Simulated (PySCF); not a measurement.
Cu(py)(SeMe), C₆H₈CuNSe (singlet state).
SMILES: `C[Se][Cu]<-[n]1ccccc1`

The closed-shell ground state was solved at several levels (PySCF, density fitting, gas phase). Geometry: PBE0-D3(BJ)/def2-SVP; no solvent, vibrations or thermal averaging. The calculation is non-relativistic and has no spin–orbit coupling, an omission that weighs most on selenium.

```
                                     level  basis functions  total energy (Eh)  HOMO (eV)  LUMO (eV)  gap (eV)  dipole (D)
PBE/pcJ-1 (pcSseg-1 on Cu, pcSseg-1 on Se)              355         -4328.9724      -3.59      -2.91      0.68        8.70
            PBE0/pcSseg-1 (pcSseg-2 on Cu)              273         -4329.2172      -4.63      -2.16      2.47        9.70
                       CAM-B3LYP/def2-SVPD              279         -4329.6868      -6.00      -1.14      4.86       10.12
             PBE/pcSseg-1 (pcSseg-2 on Cu)              273         -4329.1434      -3.65      -2.93      0.72        8.61
```

What might B3LYP/pcSseg-1 (pcSseg-2 on Cu) (273 basis functions) give for the same quantities?

Total energy -4330.1955 Eh, HOMO -4.39 eV, LUMO -2.30 eV, gap 2.09 eV, dipole 9.46 D.

Over all these levels, which gives the widest orbital gap and which the narrowest?

CAM-B3LYP/def2-SVPD (range-separated hybrid) has the widest, 4.86 eV, and PBE/pcJ-1 (pcSseg-1 on Cu, pcSseg-1 on Se) (GGA) the narrowest, 0.68 eV. Functional and basis both differ between the two, so the spread mixes both effects.

In the pcSseg-1 (pcSseg-2 on Cu) basis, how does the gap go with the fixed share of exact exchange?

PBE (0 %) 0.72 eV; B3LYP (20 %) 2.09 eV; PBE0 (25 %) 2.47 eV. Each rise in the share widens the gap here.

How far do the dipole and the HOMO energy spread over the levels?

The dipole runs from 8.61 to 10.12 D (mean 9.32 D) and the HOMO from -6.00 to -3.59 eV.

Time and hardware: 5 timed runs behind this (inputs of 17 atoms) took 34 to 72 s of wall time each (median 48 s), on 2 threads of AMD EPYC 9R45. For example: B3LYP/pcSseg-1 Cu:pcSseg-2 NMR shielding, 34 s; PBE0/pcSseg-1 Cu:pcSseg-2 NMR shielding, 48 s; PBE/pcSseg-1 Cu:pcSseg-2 NMR shielding, 61 s; TDDFT CAM-B3LYP/def2-SVPD, 72 s. Each time covers all that its run computed. The hosts were shared with other jobs.
